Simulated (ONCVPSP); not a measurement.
# Building the ONCV potential for terbium (LDA (Perdew-Wang 92), scalar-relativistic).

The input file (ONCVPSP 4.0.1):

```
# ATOM AND REFERENCE CONFIGURATION
# atsym  z   nc   nv     iexc    psfile
  Tb 65.00    9    3  -001012      upf
#
#   n    l    f
    1    0    2.00
    2    0    2.00
    2    1    6.00
    3    0    2.00
    3    1    6.00
    3    2   10.00
    4    0    2.00
    4    1    6.00
    4    2   10.00
    4    3    9.00
    5    0    2.00
    5    1    6.00
#
# PSEUDOPOTENTIAL AND OPTIMIZATION
# lmax
    3
#
#   l,   rc,      ep,       ncon, nbas, qcut
    0    1.50    0.00    4    8    4.00
    1    0.65    0.00    4    8   15.30
    2    1.55    0.03    3    7    6.80
    3    1.35    0.00    4    8   10.90
#
# LOCAL POTENTIAL
# lloc, lpopt,  rc(5),   dvloc0
    4    1    0.60    6.00
#
# VANDERBILT-KLEINMAN-BYLANDER PROJECTORs
# l, nproj, debl
    0    2    3.50
    1    2    3.00
    2    2    2.70
    3    3    2.10
#
# MODEL CORE CHARGE
# icmod, fcfact, rcfact
    1    0.70    0.00
#
# LOG DERIVATIVE ANALYSIS
# epsh1, epsh2, depsh
   -4.00    5.00    0.02
#
# OUTPUT GRID
# rlmax, drl
    6.00    0.01
#
# TEST CONFIGURATIONS
# ncnf
    4
# nvcnf
#   n    l    f
    4
    4    3    9.00
    5    0    2.00
    5    1    6.00
    6    0    2.00
#
    4
    4    3    9.00
    5    0    2.00
    5    1    6.00
    6    0    1.00
#
    3
    4    3    8.00
    5    0    2.00
    5    1    6.00
#
    3
    4    3   10.00
    5    0    2.00
    5    1    6.00
#
```

Command:

```bash
oncvpsp.x < Tb.dat > Tb.out
```

The program printed (shortened: citation, most of the input echo, consistency checks and plot data are left out):

```
[... start of the log left out ...]

    Fraction of norm inside rc  0.066016
    Optimizing pswf for qcut=  10.90 a_B^-1,  ecut=  59.36 Ha
    Residual kinetic energy error=  3.97D-03 Ha

    Energy error per electron        Cutoff
         Ha          eV             Ha
         0.01000     0.27211       55.39
         0.00100     0.02721       65.86
         0.00010     0.00272      125.60
         0.00001     0.00027      228.73

Construct Vanderbilt / Kleinmman-Bylander projectors

B matrix Hermiticity error, ll=   0
   1   2   -3.9417E-04

  Orthonormal projector coefficients  3.0252E+01  4.5640E+00

B matrix Hermiticity error, ll=   1
   1   2   -2.3176E-04

  Orthonormal projector coefficients  5.5061E+01  1.8778E+01

B matrix Hermiticity error, ll=   2
   1   2    1.3049E-04

  Orthonormal projector coefficients  1.1088E+01  1.0823E+00

B matrix Hermiticity error, ll=   3
   1   2   -3.2976E-04
   1   3    5.4338E-04
   2   3    1.1000E-04

  Orthonormal projector coefficients  1.0652E+02 -1.0493E+01 -7.9947E+00
oncvpsp: lschvkbb ERROR   2   1 100
```

The run stopped because the bound-state solver with the separable projectors failed.

The run took about 2.5 s on one core of a shared server CPU.
